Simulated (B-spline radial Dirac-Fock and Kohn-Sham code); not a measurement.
# Magnetic form factor of the 5f shell of Pu⁴⁺

System: the Pu⁴⁺ ion in the configuration [Rn] 5f3 6d1 (an excited configuration).

The computed values come from an atomic code on a B-spline grid: relativistic Hartree-Fock (Dirac-Fock) wave functions, averaged over the configuration. ⟨j_K⟩ is the integral of the 5f radial density with the spherical Bessel function j_K(4πsr), s = sin θ/λ.

| s (Å⁻¹) | ⟨j0⟩ | ⟨j2⟩ | ⟨j4⟩ | ⟨j6⟩ |
| --- | --- | --- | --- | --- |
| 0 | 1.0000 | 0.0000 | 0.0000 | 0.0000 |
| 0.09 | 0.9071 | 0.0363 | 0.0006 | 0.0000 |
| 0.11 | 0.8646 | 0.0524 | 0.0013 | 0.0000 |
| 0.14 | 0.7905 | 0.0794 | 0.0032 | 0.0001 |
| 0.17 | 0.7077 | 0.1079 | 0.0063 | 0.0003 |
| 0.21 | 0.5910 | 0.1448 | 0.0129 | 0.0008 |
| 0.26 | 0.4471 | 0.1834 | 0.0249 | 0.0023 |
| 0.31 | 0.3171 | 0.2094 | 0.0401 | 0.0052 |
| 0.38 | 0.1715 | 0.2220 | 0.0638 | 0.0119 |
| 0.47 | 0.0512 | 0.2044 | 0.0908 | 0.0244 |
| 0.57 | -0.0109 | 0.1600 | 0.1090 | 0.0406 |
| 0.7 | -0.0255 | 0.0954 | 0.1113 | 0.0587 |
| 0.86 | -0.0056 | 0.0359 | 0.0912 | 0.0697 |
| 1.05 | 0.0182 | 0.0022 | 0.0570 | 0.0666 |
| 1.28 | 0.0269 | -0.0047 | 0.0234 | 0.0496 |
| 1.57 | 0.0191 | 0.0037 | 0.0027 | 0.0258 |

Radial moments of the shell: ⟨r²⟩ = 1.639, ⟨r⁴⟩ = 4.803, ⟨r⁶⟩ = 23.37 in powers of bohr.
